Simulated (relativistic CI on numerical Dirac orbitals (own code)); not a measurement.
## What each ingredient does to the levels of Rn9+

Base calculation: Dirac-Coulomb-Breit CI, KLI orbitals optimised for each configuration, model QED (radiative potential, 1s self-energy scaled to tabulated hydrogen-like ionisation energies), unscaled Slater integrals.

Configurations in the expansion (outside the closed core [Kr] 4d10 4f14): 5s2 5p6 5d9, 5s2 5p6 5d8 6s, 5s2 5p6 5d8 5f, 5s2 5p5 5d10, 5s2 5p6 5d8 6p, 5s2 5p6 5d8 5g, 5s2 5p6 5d7 6s 6p, 5s2 5p6 5d7 5f 6s, 5s2 5p6 5d8 6d, 5s 5p6 5d10, 5s2 5p5 5d9 5f, 5s2 5p6 5d8 7s, 5s2 5p6 5d8 7p, 5s2 5p6 5d8 6f, 5s2 5p6 5d7 6s2, 5s2 5p6 5d6 5f 6s2, 5s2 5p6 5d6 6s2 6p, 5s2 5p6 5d6 5g 6s2, 5s2 5p6 5d6 6s2 6d. Double excitations out of closed p, d and f shells are left out; levels of such configurations are missing from the list, as are those of other unlisted configurations, and high levels can miss mixing partners.

Variants: (1) one mean potential for all configurations. Shifts of the energy above 5s2 5p6 5d9 2D_5/2, in cm⁻¹, for the lowest level and the first level of each name with at least 55 % of one term (blank where a level changes its place among those of its configuration and J or its character, or is not in the variant):

```csv
Level,Base,Δ(1)
5s2 5p6 5d9 2D_5/2,0,0
5s2 5p6 5d9 2D_3/2,38150,-155
5s2 5p6 5d8 6s 4F_9/2,315393,-1041
5s2 5p6 5d8 6s 4F_5/2,355046,-886
5s2 5p6 5d8 6s 4F_7/2,355442,-863
5s2 5p6 5d8 6s 4P_1/2,356295,-1067
5s2 5p6 5d8 6s 4P_3/2,366867,-919
5s2 5p6 5d8 6s 2G_9/2,378507,-931
5s2 5p6 5d8 6s 2G_7/2,379950,-914
5s2 5p6 5d8 6s 2P_1/2,381686,-858
5s2 5p6 5d8 6s 2S_1/2,441162,-872
5s2 5p6 5d8 6p 4D°_7/2,446203,-583
5s2 5p6 5d8 6p 4G°_7/2,482902,-311
5s2 5p6 5d8 6p 4P°_1/2,497529,-453
5s2 5p6 5d8 6p 2H°_9/2,505041,-444
5s2 5p6 5d8 6p 4G°_11/2,508873,-260
5s2 5p6 5d8 6p 4F°_9/2,515112,-185
5s2 5p6 5d8 6p 2D°_5/2,518641,-101
5s2 5p6 5d8 6p 4G°_9/2,546147,+19
5s2 5p6 5d8 6p 4F°_7/2,549985,+54
5s2 5p6 5d8 6p 2H°_11/2,565941,-143
5s2 5p6 5d8 6p 2G°_7/2,576811,-47
```

At this charge transitions that keep the count of f electrons are usually good to a few per cent. Terms inside the open d or f shell come out 10 to 20 % too wide with unscaled integrals. Levels and lines within the n = 5 or 6 shells can be off by up to 10 % or somewhat more, and those that change n by about 2 %, since core polarisation is missing. Levels that differ in their count of f electrons can be misplaced by several ten thousand cm⁻¹, since the correlation energy of f electrons is missing or only estimated; rates across such gaps can be off by orders of magnitude.

Ionisation energy from one configuration of each of the two ions, the ground ones as tabulated or assumed: base 173.487 eV. The NIST ASD value (theoretical) is 173.9 ± 2.2 eV.

LS names give the leading component of a level, which can be under half, so a name can repeat, a term be missing and a line seem to break the LS rules.

Of two timed runs behind this, the shorter took 2 s of wall time and the longer 3.9 s, on one thread of Arm Neoverse N1. The hosts were shared with other jobs, which can slow a run.
